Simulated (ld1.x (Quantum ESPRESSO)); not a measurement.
# Wu–Cohen TM dataset for cadmium (Cd), scalar-relativistic all-electron reference.

| Item | Value |
| --- | --- |
| Element | Cd |
| Generator | ld1.x (Quantum ESPRESSO) 7.5 |
| Type | norm-conserving Troullier–Martins (Kleinman–Bylander form) |
| Functional | Wu–Cohen |
| Relativity | scalar-relativistic |
| Frozen core | [Ar] 3d10 |
| Valence charge | 20 |
| Reference configuration | 4s2 4p6 4d10 5s1.75 5p0 (charge +0.25) |
| Partial waves | 4p (bound): rc 0.45 bohr; 4d (bound): rc 1.25 bohr; 4s (bound): rc 1.45 bohr |
| Local potential | the s channel |
| Core correction | a·sin(br)/r model core, default radius (core density twice the valence density) |

Occupied shells without a wave of their own: 5s. They enter only through the test configuration that unscreens the potential, and ld1.x also counts them in the model core charge.

Does the generator finish with these settings?

No. ld1.x (Quantum ESPRESSO) 7.5 stopped with "run_pseudo: Errors in PS-KS equation": the pseudo-atom solver did not find the valence states with the expected number of nodes, which is the usual sign of a ghost state. Before that it printed "Warning: n=2, l=1 expected 0 nodes, found 2".

Timing: a run of the calculation behind this lasted 3.2 s of wall time on one thread (processor not recorded).
